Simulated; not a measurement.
`[CH3][Al]([GaH2])[BH]Cl` + `CCO` → `[CH3][Al]([CH3])[GaH2]` + `OCBCl`  (formal exchange of groups at the Al–B bond)

Program: an electronic-structure code. Geometries: PBE0-D4/def2-TZVP. ΔE: electronic, gas phase. CCSD(T)/CBS adds triple-zeta CCSD(T) − MP2 to the extrapolated MP2 energy (def2 sets, frozen cores). Functionals use def2-TZVPP. B3LYP here is the variant with VWN-RPA as its local correlation; programs differ in this. HSE06 is defined as in plane-wave codes. For Ga outer-core shells are correlated without core-valence functions, which leaves a few kJ/mol of doubt a bond. Scalar relativity is left out up to krypton. Each species was taken in one conformer, which may not be the lowest.

`[CH3][Al]([GaH2])[BH]Cl`:

Cartesian coordinates in Å:
```
C -1.247 1.402 0.577
Al 0.080 0.075 -0.009
Ga 0.401 -2.144 1.149
B 1.264 0.480 -1.732
Cl 0.628 -0.057 -3.284
H -1.883 1.061 1.396
H -1.891 1.685 -0.261
H -0.739 2.316 0.903
H -0.391 -3.453 0.744
H 1.434 -2.358 2.329
H 2.343 0.994 -1.811
```

`CCO`:

```xyz
9

C    -0.032   -0.840   -0.356
C    -0.373    0.516    0.223
O     0.699    1.092    0.941
H    -0.898   -1.276   -0.861
H     0.291   -1.524    0.431
H     0.774   -0.762   -1.092
H    -1.191    0.425    0.942
H    -0.717    1.192   -0.573
H     1.447    1.179    0.345
```

`[CH3][Al]([CH3])[GaH2]`:

```xyz
12

C     1.237    1.509    0.233
Al   -0.002    0.003    0.017
C    -1.270    0.065   -1.480
Ga    0.039   -1.974    1.586
H     2.015    1.351    0.983
H     1.726    1.745   -0.718
H     0.678    2.407    0.523
H    -1.537    1.092   -1.747
H    -0.803   -0.381   -2.368
H    -2.191   -0.493   -1.296
H    -0.813   -2.055    2.921
H     0.921   -3.270    1.346
```

`OCBCl`:

Cartesian coordinates in Å:
```
O 0.018 0.966 1.252
C -0.171 0.645 -0.103
B 0.082 -0.808 -0.577
Cl 0.587 -2.029 0.570
H 0.288 0.167 1.716
H 0.457 1.297 -0.735
H -1.202 0.898 -0.410
H -0.059 -1.137 -1.713
```

```csv
level,ΔE (kcal/mol),difference from CCSD(T)/CBS
PBE-D4,-14.9,0.1
B3LYP-D4,-15.7,-0.7
r2SCANh-D4,-16.5,-1.5
r2SCAN0-D4,-16.4,-1.4
HSE06-D4,-15.0,0.0
ωB97X-V,-15.5,-0.5
B2PLYP,-15.7,-0.7
PBE-QIDH,-15.6,-0.6
revPBE,-13.8,1.2
B3LYP,-15.4,-0.4
r2SCANh,-16.5,-1.5
CAM-B3LYP,-16.4,-1.4
LC-ωPBE,-16.1,-1.1
HF/def2-SVP,-13.2,1.8
CCSD(T)/def2-TZVPP,-14.6,0.4
HF/CBS(def2),-13.5,1.5
CCSD(T)/CBS,-15.0,0
```

Largest T1 diagnostic among the species: 0.014.

In def2-TZVPP, CCSD(T) changes the Hartree–Fock value by −1.2 kcal/mol (the triples alone add −0.1 kcal/mol) and MP2 changes it by −3.1 kcal/mol. Leaving LDA and LC-ωPBE aside and taking each functional with its dispersion term where it has one, the values, not all of them listed here, spread over 3.2 kcal/mol, from B97M-V to revPBE-D4. LDA lies −2.5 kcal/mol from PBE without D4.

CCSD(T)/CBS has its own doubt, a few kJ/mol and more with outer-core shells, so smaller differences from it don't rank the levels.

Wall times of runs on species here (8 to 12 atoms): revPBE-D4/def2-TZVPP single point (4 runs), 1.8 to 2.9 s each; LC-wPBE/def2-TZVPP single point (3 runs), 2.5 to 4 s each; B3LYP-D4/def2-TZVPP single point (4 runs), 2.5 to 8 s each; r2SCANh-D4/def2-TZVPP single point (4 runs), 3.4 to 8.5 s each; PBE0-D4/def2-TZVP relaxation (4 runs), 14 s to 4.6 min each; PBE0-D4/def2-TZVP vibrational analysis (4 runs), 63 s to 3.8 min each. They ran on 2 to 4 threads of Arm Neoverse V1 or Arm Neoverse V2 (where recorded). Some hosts were shared with other jobs. The program was a development build.
